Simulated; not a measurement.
The numbers below are computed, except where a source is named.
Pu XLIV, configuration [Ar] 3d10 4s2 4p5 4d10 4f5 5s1 (not the ground configuration). Code: a radial shooting solver on a logarithmic mesh with Libxc functionals. Model: scalar-relativistic Kohn-Sham, PBE, spin-polarised, spherical densities, finite nucleus; open shells are filled with parallel spins first (spin-orbit coupling, left out, can overturn this in heavy ions); Fermi nuclear charge, rms radius 5.8948 fm.

Normalised radial functions P(r) = r R(r), r in bohr:

| r | 5s up | 5s down |
|---|---|---|
| 0.000534 | 0.1358 | 0.1354 |
| 0.0006069 | 0.1480 | 0.1475 |
| 0.0006898 | 0.1611 | 0.1605 |
| 0.000784 | 0.1750 | 0.1744 |
| 0.000891 | 0.1898 | 0.1892 |
| 0.001013 | 0.2054 | 0.2047 |
| 0.001151 | 0.2218 | 0.2211 |
| 0.001298 | 0.2379 | 0.2371 |
| 0.001475 | 0.2556 | 0.2547 |
| 0.001676 | 0.2736 | 0.2727 |
| 0.001905 | 0.2919 | 0.2909 |
| 0.002165 | 0.3100 | 0.3090 |
| 0.002461 | 0.3275 | 0.3264 |
| 0.002797 | 0.3440 | 0.3428 |
| 0.003179 | 0.3587 | 0.3575 |
| 0.003613 | 0.3709 | 0.3697 |
| 0.004107 | 0.3797 | 0.3784 |
| 0.004668 | 0.3839 | 0.3826 |
| 0.005305 | 0.3824 | 0.3811 |
| 0.005981 | 0.3745 | 0.3732 |
| 0.006798 | 0.3577 | 0.3566 |
| 0.007726 | 0.3309 | 0.3299 |
| 0.008781 | 0.2927 | 0.2917 |
| 0.009981 | 0.2416 | 0.2408 |
| 0.01134 | 0.1769 | 0.1763 |
| 0.01289 | 0.0985 | 0.0982 |
| 0.01465 | 0.0071 | 0.0070 |
| 0.01665 | -0.0951 | -0.0948 |
| 0.01893 | -0.2043 | -0.2036 |
| 0.02151 | -0.3144 | -0.3134 |
| 0.02445 | -0.4173 | -0.4159 |
| 0.02779 | -0.5025 | -0.5009 |
| 0.03133 | -0.5557 | -0.5539 |
| 0.03561 | -0.5716 | -0.5697 |
| 0.04047 | -0.5339 | -0.5321 |
| 0.046 | -0.4340 | -0.4325 |
| 0.05228 | -0.2702 | -0.2692 |
| 0.05942 | -0.0504 | -0.0501 |
| 0.06753 | 0.2049 | 0.2044 |
| 0.07676 | 0.4615 | 0.4602 |
| 0.08724 | 0.6740 | 0.6719 |
| 0.09915 | 0.7915 | 0.7889 |
| 0.1127 | 0.7689 | 0.7661 |
| 0.1281 | 0.5809 | 0.5785 |
| 0.1456 | 0.2370 | 0.2356 |
| 0.1641 | -0.1799 | -0.1801 |
| 0.1865 | -0.6352 | -0.6338 |
| 0.212 | -0.9822 | -0.9796 |
| 0.241 | -1.1034 | -1.1010 |
| 0.2739 | -0.9249 | -0.9246 |
| 0.3113 | -0.4521 | -0.4552 |
| 0.3538 | 0.2177 | 0.2113 |
| 0.4021 | 0.9169 | 0.9087 |
| 0.457 | 1.4609 | 1.4535 |
| 0.5194 | 1.7156 | 1.7121 |
| 0.5903 | 1.6485 | 1.6507 |
| 0.6709 | 1.3358 | 1.3416 |
| 0.7564 | 0.9450 | 0.9505 |
| 0.8597 | 0.5547 | 0.5583 |
| 0.9771 | 0.2717 | 0.2739 |
| 1.111 | 0.1092 | 0.1105 |
| 1.262 | 0.0353 | 0.0359 |
| 1.435 | 0.0089 | 0.0092 |
| 1.63 | 0.0017 | 0.0018 |

5s up: eigenvalue -1696.6 eV, 4 radial nodes at r = 0.0148, 0.0610, 0.156, 0.340 bohr, <r> = 0.532 bohr, 90 % of the charge inside 0.739 bohr. 5s down (empty): eigenvalue -1686.9 eV, 4 radial nodes at r = 0.0148, 0.0610, 0.156, 0.340 bohr, <r> = 0.533 bohr, 90 % of the charge inside 0.740 bohr.

Run time: the calculation behind this took 0.22 s of wall time on one thread (processor not recorded).
